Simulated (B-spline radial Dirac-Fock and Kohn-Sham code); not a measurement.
# Lr⁷¹⁺: scattering cross sections and density moments

System: Lr⁷¹⁺ in the configuration 1s2 2s2 2p6 3s2 3p6 3d10 4s2 4p2.

Input of the calculation (task.json; shells as n, l, electrons):

```json
{"items": [{
  "Z": 103,
  "q": 71,
  "cfg": [[1, 0, 2], [2, 0, 2], [2, 1, 6], [3, 0, 2], [3, 1, 6], [3, 2, 10], [4, 0, 2], [4, 1, 2]],
  "A": 266,
  "rrms": 5.9465,
  "do": ["scatter"],
  "s": [0.0, 0.05, 0.06, 0.08, 0.1, 0.12, 0.15, 0.18, 0.22, 0.27, 0.34, 0.42, 0.51, 0.63, 0.77, 0.95, 1.17, 1.44, 1.77, 2.18, 2.68, 3.3, 4.06],
  "pz": [0, 0.1, 0.2, 0.3, 0.4, 0.5, 0.6, 0.8, 1.0, 1.2, 1.4, 1.6, 1.8, 2.0, 2.5, 3.0, 4.0, 5.0, 7.0, 10.0, 15.0, 20.0, 30.0, 40.0, 60.0, 100.0],
  "hv_scatter": [8047.8, 10000, 17479.3, 20000, 50000, 100000, 200000, 1000000]
}]}
```

Command: `python xray_run.py task.json out`

The computed values come from a radial B-spline solver: relativistic Hartree-Fock (Dirac-Fock) wave functions, averaged over the configuration.

```
Sum of ⟨r⟩                          : 3.542 bohr
Sum of ⟨r²⟩                         : 0.6031 bohr²
Sum of ⟨1/r⟩                        : 797.57 per bohr
Langevin diamagnetic susceptibility : -0.478 × 10⁻⁶ cm³/mol
Lamb shielding (α²/3)Σ⟨1/r⟩         : 14160 ppm
```

Coherent scattering is the Thomson cross section weighted by f₀², without anomalous dispersion; incoherent scattering is Klein-Nishina weighted by S. The Lamb formula is the non-relativistic shielding expression. Electron correlation is left out. A dash stands where the photon energy is too low for the impulse approximation behind that column.

```csv
hν (keV),coherent (b),incoherent (b),incoherent per electron (b)
8.0478,643.6,–,–
10,624.9,–,–
17.4793,534.9,–,–
20,502.1,–,–
50,225.3,6.445,0.201
100,86.60,9.166,0.286
200,28.88,10.01,0.313
1000,1.604,6.492,0.203
```

Incoherent scattering overtakes coherent scattering between 200 and 1000 keV.
